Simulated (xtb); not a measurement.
Someone meant to run GFN2-xTB (xtb) on AlF$_{4}$, charge -1, singlet, at a GFN2-xTB geometry (such geometries of metal compounds can be far from the true shape), atoms displaced at random by about 0.06 Å a coordinate.

xtb was given this input:
```
$ xtb mol.xyz --gfn 2 --chrg -1 --uhf 0 --ohess --iterations 3 --json

# file mol.xyz
5

Al    -0.03250523     0.02571165     0.04256928
F      1.63278362    -0.30412398    -0.51666625
F      0.01172413     0.78982010     1.44405418
F     -0.76537687     1.03878523    -1.00988809
F     -0.84938246    -1.50003240     0.17741937
```

Output, abridged:

```
          :  Broyden damping             0.4000000          :
          :  net charge                         -1          :
          :  unpaired electrons                  0          :
          ...................................................

 iter      E             dE          RMSdq      gap      omega  full diag
   1    -20.5926412 -0.205926E+02  0.904E+00   11.25       0.0  T
   2    -20.6238450 -0.312038E-01  0.518E+00   11.34       1.0  T
   3    -20.6358262 -0.119812E-01  0.139E+00   11.25       1.0  T

   *** convergence criteria cannot be satisfied within 3 iterations ***

         #    Occupation            Energy/Eh            Energy/eV
      -------------------------------------------------------------
         1        2.0000           -0.6091570             -16.5760
       ...           ...                  ...                  ...
        10        2.0000           -0.2878818              -7.8337
        11        2.0000           -0.2844063              -7.7391
        12        2.0000           -0.2801336              -7.6228
        13        2.0000           -0.2788939              -7.5891
        14        2.0000           -0.2700278              -7.3478
        15        2.0000           -0.2690040              -7.3200
ERROR STOP

Error termination. Backtrace:
        16        2.0000           -0.2675866              -7.2814 (HOMO)
        17                          0.1459131               3.9705 (LUMO)
        18                          0.1690120               4.5991
        19                          0.1748978               4.7592
        20                          0.1987760               5.4090
        21                          0.2728456               7.4245
       ...                                ...                  ...
        25                          1.2983518              35.3300
      -------------------------------------------------------------
                  HL-Gap            0.4134997 Eh           11.2519 eV
             Fermi-level           -0.0608368 Eh           -1.6555 eV

########################################################################
[ERROR] Program stopped due to fatal error
-3- Single point calculation terminated
-2- xtb_calculator_singlepoint: Electronic structure method terminated
-1- scf: Self consistent charge iterator did not converge
########################################################################

abnormal termination of xtb
```

Question: Find the mistake and give the fix.

Answer: --iterations 3 is too few SCF cycles. The run doesn't converge: `-1- scf: Self consistent charge iterator did not converge`. Mend: leave the default.
```diff
-$ xtb mol.xyz --gfn 2 --chrg -1 --uhf 0 --ohess --iterations 3 --json
+$ xtb mol.xyz --gfn 2 --chrg -1 --uhf 0 --ohess --json
```
The mended run converges to -20.60157 Eh.
